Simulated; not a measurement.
`C[SiH](F)CS` + `N[SiH](Cl)Cl` → `C[SiH](F)N[SiH](Cl)Cl` + CH₃SH  (ligand exchange at the Si–C bond)

Program: an electronic-structure code. Geometries: PBE0-D4/def2-TZVP. ΔE: electronic, gas phase. CBS: MP2 limit from def2 TZ/QZ plus the TZ coupled-cluster correction, frozen cores. This one scheme is used for every species. DFT in def2-TZVPP. B3LYP here is the variant with VWN-RPA as its local correlation; programs differ in this. Each species was taken in one conformer, which may not be the lowest.

| level | ΔE (kJ/mol) | difference from CCSD(T)/CBS |
| --- | --- | --- |
| PBE-D4 | -66.6 | 8.3 |
| r2SCAN-D4 | -72.3 | 2.6 |
| PBE0-D4 | -70.2 | 4.7 |
| B3LYP-D4 | -75.9 | -1.0 |
| ωB97X-V | -73.5 | 1.4 |
| ωB97M-V | -73.2 | 1.7 |
| B2PLYP | -74.8 | 0.1 |
| PBE | -64.1 | 10.8 |
| r2SCAN | -71.2 | 3.7 |
| PBE0 | -67.7 | 7.2 |
| B3LYP | -72.3 | 2.6 |
| HF/def2-TZVPP | -83.1 | -8.2 |
| MP2/def2-TZVPP | -76.7 | -1.8 |
| SCS-MP2/def2-TZVPP | -78.2 | -3.3 |
| CCSD/def2-TZVPP | -77.2 | -2.3 |
| CCSD(T)/def2-TZVPP | -76.3 | -1.4 |
| HF/def2-QZVPP | -84.0 | -9.1 |
| MP2/def2-QZVPP | -76.3 | -1.4 |
| SCS-MP2/def2-QZVPP | -77.7 | -2.8 |
| HF/CBS(def2) | -84.1 | -9.2 |
| MP2/CBS(def2) | -75.3 | -0.4 |
| CCSD/CBS(def2) | -75.7 | -0.8 |
| CCSD(T)/CBS | -74.9 | 0 |

Largest T1 diagnostic among the species: 0.011.

From PBE to PBE0 (25 % exact exchange), in def2-TZVPP and without D4, ΔE moves by −3.6 kJ/mol. In def2-TZVPP, CCSD(T) changes the Hartree–Fock value by +6.8 kJ/mol (the triples alone add +0.9 kJ/mol) and MP2 changes it by +6.3 kJ/mol.

CCSD(T)/CBS has its own doubt, a few kJ/mol and more with outer-core shells, so smaller differences from it don't rank the levels.

Wall times of runs on species here (6 to 13 atoms): PBE-D4/def2-TZVPP single point (4 runs), 0.4 to 12 s each on 2 to 4 threads, plus one NVIDIA H100 GPU for one of the runs; PBE0-D4/def2-TZVP vibrational analysis (2 runs), 7.5 to 90 s each on 2 to 4 threads. They ran on various AMD EPYC, Arm Neoverse and Intel Xeon processors. The hosts and some GPUs were shared with other jobs. The program was a development build.
